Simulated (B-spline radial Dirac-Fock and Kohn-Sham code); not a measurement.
## Po: input and output of one calculation

ΔSCF core binding energies without Breit or QED terms, calculated with a radial B-spline solver. Keys: rel is the Hamiltonian (dirac, or spin-free x2c and nr, where L3 and M5 stand for the whole 2p and 3d shells), method is hf or an exchange,correlation pair (spin-unpolarised, also for the hole states), nuc the nuclear model, radius_factor scales its radius, rmax is the box in bohr, h the logarithmic mesh step, order the B-spline order, points the quadrature points per cell, c_factor scales the speed of light, and damp, ndamp, maxit and tol steer the iteration. The run stops when the commutator error falls below 10·tol·max(1, Z/10), or the numerical noise floor, and the energy has settled to about 1e-8 Ha; the virial ratio is −V/T.

Input (task.json):

```json
{"items": [{"Z": 84, "q": 0, "cfg": [[1, 0, 2], [2, 0, 2], [2, 1, 6], [3, 0, 2], [3, 1, 6], [3, 2, 10], [4, 0, 2], [4, 1, 6], [4, 2, 10], [4, 3, 14], [5, 0, 2], [5, 1, 6], [5, 2, 10], [6, 0, 2], [6, 1, 4]], "A": 209, "rrms": 5.5628, "do": "settings", "holes": ["K", "L3", "M5"],
  "settings": [{"rel": "dirac", "method": "hf", "nuc": "fermi", "radius_factor": 1.0, "rmax": 45.0, "h": 0.3, "order": 8, "points": 10, "c_factor": 1.0, "maxit": 82, "damp": 0.995, "ndamp": 100, "tol": 1e-08}]}]}
```

Command: `python xray2_run.py task.json out`

Ground-state iterations:

```
iter   energy (Ha)        error
   1   -22229.64797886  2.34e+00
   2   -22230.42067876  2.05e-01
   3   -22230.42937407  2.03e-01
   4   -22230.43790351  2.01e-01
   5   -22230.44627035  1.99e-01
   6   -22230.45447778  1.97e-01
   7   -22230.46252891  1.96e-01
   8   -22230.47042680  1.94e-01
   9   -22230.47817445  1.92e-01
  10   -22230.48577480  1.90e-01
  11   -22230.49323072  1.88e-01
  12   -22230.50054502  1.86e-01
  13   -22230.50772048  1.85e-01
  14   -22230.51475978  1.83e-01
  15   -22230.52166559  1.81e-01
  23   -22230.57240691  1.68e-01
  31   -22230.61596993  1.55e-01
  39   -22230.65339005  1.44e-01
  47   -22230.68554922  1.33e-01
  55   -22230.71319960  1.24e-01
  63   -22230.73698330  1.15e-01
  71   -22230.75744904  1.06e-01
  79   -22230.77506612  9.85e-02
  82   -22230.78102203  9.57e-02
```

The ground state had not converged after 82 iterations, with total energy -22230.78102 Ha, virial ratio 1.85407 and highest orbital energy -8.82 eV. ΔSCF binding energies: K (1s) 93638.1 eV, L3 (2p3/2) 13858.7 eV, M5 (3d5/2) 2689.8 eV (not all states converged, so these are not final).

Q: One setting is unsound. Which, and why?

A: damp is so close to 1 that the orbitals hardly move in each step. With the default settings (Dirac Hartree-Fock): The ground state converged in 10 iterations, with total energy -22230.88579 Ha, virial ratio 1.85259 and highest orbital energy -8.22 eV. ΔSCF binding energies: K (1s) 93638.5 eV, L3 (2p3/2) 13859.8 eV, M5 (3d5/2) 2691.9 eV.
